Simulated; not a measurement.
Species: P (charge 0, quartet).

Wanted: ionisation energy to the triplet, in eV. Conventions: non-relativistic; open shells spin-unrestricted; no spin-orbit coupling; each state is the SCF solution reached for its charge and spin.

```json
[
 {"species": "charge 1, triplet", "coefficient": "+1", "E at B3LYP/STO-3G, Eh": "-337.09427", "E at B3LYP/def2-TZVPD, Eh": "-340.89918"},
 {"species": "charge 0, quartet", "coefficient": "-1", "E at B3LYP/STO-3G, Eh": "-337.35853", "E at B3LYP/def2-TZVPD, Eh": "-341.28079"}
]
```

Measured values: NIST ASD by pymatgen's periodic table; they hold spin-orbit and core effects.  Value to compare with, the measured value: 10.49 eV. 1 Eh = 27.2114 eV.

Problem. Compute it at each level from the table, and compare with the measured value.

Solution. 
- B3LYP/STO-3G: the sum of coefficient times E is 0.26426 Eh, or 7.191 eV. Result: 7.19 eV. Its error against the measured value is -3.30 eV.
- B3LYP/def2-TZVPD: the sum of coefficient times E is 0.38161 Eh, or 10.384 eV. Result: 10.38 eV. Its error against the measured value is -0.11 eV.

The program is an electronic-structure code.
